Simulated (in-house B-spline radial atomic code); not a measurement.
A run on Ac⁻ that did not converge. Method: scalar-relativistic (X2C) r2SCAN0, spin-polarised, spherical fractional occupations, exact exchange averaged over the configuration, Fermi nucleus of rms radius 5.66974 fm; computed with a B-spline radial code for spherical atoms.

Command:
```bash
python run_scf.py task.json out
```
Settings (nuclear radius in fm, mass in u):
```
Z                89
configuration    [Rn] 6d2 7s2
hamiltonian      x2c
method           r2scan0
spin_polarised   True
nucleus          fermi
rms_radius       5.66974
atomic_mass      227.02775
speed_of_light   137.035999084
exact_exchange   averaged over the configuration
```

First and last ten iterations of the last attempt (damped for 15 steps, keeping 80 % of the old Fock matrix, then DIIS):
```
 iter        energy (Eh)    residual
    1      -25673.559402    3.16e-01
    2      -25699.835141    5.20e-01
    3      -25704.933788    3.79e-01
    4      -25707.777540    2.74e-01
    5      -25709.366590    1.85e-01
    6      -25710.253181    1.30e-01
    7      -25710.746006    1.01e-01
    8      -25711.019178    7.34e-02
    9      -25711.170655    5.08e-02
   10      -25711.254981    3.39e-02
  111      -25711.136307    2.64e-02
  112      -25711.358554    3.45e-03
  113      -25711.358652    3.45e-03
  114      -25711.358466    3.61e-03
  115      -25711.135949    2.63e-02
  116      -25711.135024    2.63e-02
  117      -25711.134294    2.63e-02
  118      -25711.133678    2.64e-02
  119      -25711.131454    2.63e-02
  120      -25711.135942    2.62e-02
 not converged after 120 iterations
```

The smallest residual met was 2.5e-03; the threshold is about 9e-07. No energy from this run should be used. Cost of the run: 5.2 s on 1 thread of Intel(R) Xeon(R) 6975P-C, with other jobs on the host.
